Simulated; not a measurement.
Reactions of `C[Si](C)(O)[SiH3]`.

Computed with an electronic-structure code on PBE0-D4/def2-TZVP structures; ΔE is electronic, products minus reactants. CCSD(T)/CBS is the MP2 limit (def2-TZVPP, def2-QZVPP) plus CCSD(T) − MP2 in def2-TZVPP, frozen cores. This one scheme is used for every species. Functionals use def2-TZVPP. B3LYP here is the variant with VWN-RPA as its local correlation; programs differ in this. For Ti outer-core shells are correlated without core-valence functions, which leaves a few kJ/mol of doubt a bond. Scalar relativity is left out up to krypton. One conformer a species, not always the lowest.

| reaction | CCSD(T)/CBS(def2) (kJ/mol) |
| --- | --- |
| `C[Si](C)(O)[SiH3]` + `N[SiH](N)O` → `C[Si](O)(O)[SiH3]` + `C[SiH](N)N` | 13 |
| `C[Si](C)(O)[SiH3]` + `[NH2][Ti]([OH])([OH])[F]` → `C[Si](N)(O)[SiH3]` + `[CH3][Ti]([OH])([OH])[F]` | ? |
| `C[Si](C)(O)[SiH3]` + `CNCO` → `CNCOC` + `C[SiH](O)[SiH3]` | ? |
| `C[Si](C)(O)[SiH3]` + `N=C([SiH3])CCl` → `C[Si](O)([SiH3])Cl` + `CCC(=N)[SiH3]` | -131 |
| `C[Si](C)(O)[SiH3]` + `C=C(N)Cl` → `C[Si](C)(O)Cl` + `C=C(N)[SiH3]` | -178 |
| `C[Si](C)(O)[SiH3]` + `CSCN` → `C[Si](N)(O)[SiH3]` + `CCSC` | ? |
| `C[Si](C)(O)[SiH3]` + `[OH][Al]([F])[Cl]` → `C[Si](C)(O)O` + `[F][Al]([SiH3])[Cl]` | 1 |
| `C[Si](C)(O)[SiH3]` + ethylene carbonate → `CC1COC(=O)O1` + `C[SiH](O)[SiH3]` | 28 |
| `C[Si](C)(O)[SiH3]` + `CC[SiH2]F` → `C[SiH](O)[SiH3]` + `CC[SiH](C)F` | -2 |
| `C[Si](C)(O)[SiH3]` + silanol → `CO[SiH3]` + `C[SiH](O)[SiH3]` | 105 |

Problem. Fill in the missing values. (Best estimate.)

Solution. The calculation gave: `C[Si](C)(O)[SiH3]` + `[NH2][Ti]([OH])([OH])[F]` → `C[Si](N)(O)[SiH3]` + `[CH3][Ti]([OH])([OH])[F]`: +22.8 kJ/mol; `C[Si](C)(O)[SiH3]` + `CNCO` → `CNCOC` + `C[SiH](O)[SiH3]`: +87.6 kJ/mol; `C[Si](C)(O)[SiH3]` + `CSCN` → `C[Si](N)(O)[SiH3]` + `CCSC`: -87.9 kJ/mol.

Largest T1 diagnostic: 0.024, for `[NH2][Ti]([OH])([OH])[F]`.

Wall-clock times of runs on species here (5 to 15 atoms): PBE0-D4/def2-TZVPP single point (27 runs), 1 to 6.5 s each on 2 to 4 threads, plus one NVIDIA H100 GPU for 4 of the runs; PBE0-D4/def2-TZVP vibrational analysis (23 runs), 22 s to 4.3 min each on 2 to 4 threads, plus one NVIDIA H100 GPU for 2 of the runs. They ran on various AMD EPYC, Arm Neoverse and Intel Xeon processors (where recorded). Some hosts and some GPUs were shared with other jobs. The program was a development build.
